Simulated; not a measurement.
Results of a calculation; reference values are marked as such.
Ionisation ladder of actinium, from Ac XXIII to Ac XLIV. Each ion is in the ground configuration listed by NIST, and IE = E(next ion) - E(this ion). Level of theory: Dirac Kohn-Sham, PBE, spin-unpolarised, spherical densities, finite nucleus; open shells fill j = l - 1/2 first; Fermi nuclear charge, rms radius 5.6697 fm (a radial shooting solver on a logarithmic mesh with Libxc functionals).

| species | configuration | E (hartree) | IE, Delta-SCF (eV) | -e(HOMO) (eV) | HOMO | <r> HOMO (bohr) | IE, NIST (eV) | kind | error (eV) |
|---|---|---|---|---|---|---|---|---|---|
| Ac XXIII | [Kr] 4d10 4f14 5s2 5p5 | -25593.6815 | 622.10 | 607.05 | 5p3/2 | 0.752 | 640 | theory | -17.9 |
| Ac XXIV | [Kr] 4d10 4f14 5s2 5p4 | -25570.8196 | 652.39 | 637.20 | 5p3/2 | 0.746 | 670 | theory | -17.6 |
| Ac XXV | [Kr] 4d10 4f14 5s2 5p3 | -25546.8447 | 682.93 | 667.62 | 5p3/2 | 0.740 | 710 | theory | -27.1 |
| Ac XXVI | [Kr] 4d10 4f14 5s2 5p2 | -25521.7473 | 771.24 | 754.58 | 5p1/2 | 0.681 | 780 | theory | -8.8 |
| Ac XXVII | [Kr] 4d10 4f14 5s2 5p1 | -25493.4048 | 804.74 | 787.94 | 5p1/2 | 0.675 | 820 | theory | -15.3 |
| Ac XXVIII | [Kr] 4d10 4f14 5s2 | -25463.8313 | 899.65 | 882.31 | 5s1/2 | 0.655 | 920 | theory | -20.3 |
| Ac XXIX | [Kr] 4d10 4f14 5s1 | -25430.7698 | 934.54 | 917.04 | 5s1/2 | 0.651 | 950 | theory | -15.5 |
| Ac XXX | [Kr] 4d10 4f14 | -25396.4261 | 1086.9 | 1057.7 | 4f7/2 | 0.363 | 1030 | theory | +56.9 |
| Ac XXXI | [Kr] 4d10 4f13 | -25356.4819 | 1146.1 | 1116.4 | 4f7/2 | 0.359 | 1100 | theory | +46.1 |
| Ac XXXII | [Kr] 4d10 4f12 | -25314.3620 | 1206.5 | 1176.1 | 4f7/2 | 0.354 | 1170 | theory | +36.5 |
| Ac XXXIII | [Kr] 4d10 4f11 | -25270.0253 | 1267.9 | 1237.0 | 4f7/2 | 0.350 | 1240 | theory | +27.9 |
| Ac XXXIV | [Kr] 4d10 4f10 | -25223.4311 | 1330.4 | 1299.0 | 4f7/2 | 0.346 | 1310 | theory | +20.4 |
| Ac XXXV | [Kr] 4d10 4f9 | -25174.5391 | 1394.0 | 1362.0 | 4f7/2 | 0.343 | 1380 | theory | +14.0 |
| Ac XXXVI | [Kr] 4d10 4f8 | -25123.3096 | 1458.7 | 1426.2 | 4f7/2 | 0.339 | 1460 | theory | -1.3 |
| Ac XXXVII | [Kr] 4d10 4f7 | -25069.7033 | 1524.4 | 1491.4 | 4f7/2 | 0.335 | 1530 | theory | -5.6 |
| Ac XXXVIII | [Kr] 4d10 4f6 | -25013.6812 | 1603.5 | 1569.6 | 4f5/2 | 0.328 | 1610 | theory | -6.5 |
| Ac XXXIX | [Kr] 4d10 4f5 | -24954.7554 | 1671.9 | 1637.5 | 4f5/2 | 0.325 | 1680 | theory | -8.1 |
| Ac XL | [Kr] 4d10 4f4 | -24893.3145 | 1741.4 | 1706.5 | 4f5/2 | 0.321 | 1750 | theory | -8.6 |
| Ac XLI | [Kr] 4d10 4f3 | -24829.3202 | 1811.9 | 1776.5 | 4f5/2 | 0.318 | 1820 | theory | -8.1 |
| Ac XLII | [Kr] 4d10 4f2 | -24762.7345 | 1883.4 | 1847.5 | 4f5/2 | 0.315 | 1900 | theory | -16.6 |
| Ac XLIII | [Kr] 4d10 4f1 | -24693.5198 | 1956.0 | 1919.5 | 4f5/2 | 0.312 | 1970 | theory | -14.0 |
| Ac XLIV | [Kr] 4d10 | -24621.6388 | 2299.1 | 2265.4 | 4d5/2 | 0.338 | 2298 | theory | +1.1 |

Reference values: NIST Atomic Spectra Database (exp. = measured, semi-emp. = semi-empirical, theory = theoretical value adopted there). The ionisation energy per charge of the ion left behind rises most, in proportion, at Ac XLIV ([Kr] 4d10), from 45.488 to 52.253 eV. Spin polarisation and multiplet splitting are left out, so open shells lie too high by an amount that depends on their filling.

Beside tabulated values, note that spin-unpolarised runs miss the spin-polarisation part of the exchange energy of open shells.

Run times: 23 timed runs behind this took 0.11 to 0.16 s of wall time each (median 0.13 s), on one thread (processor not recorded).
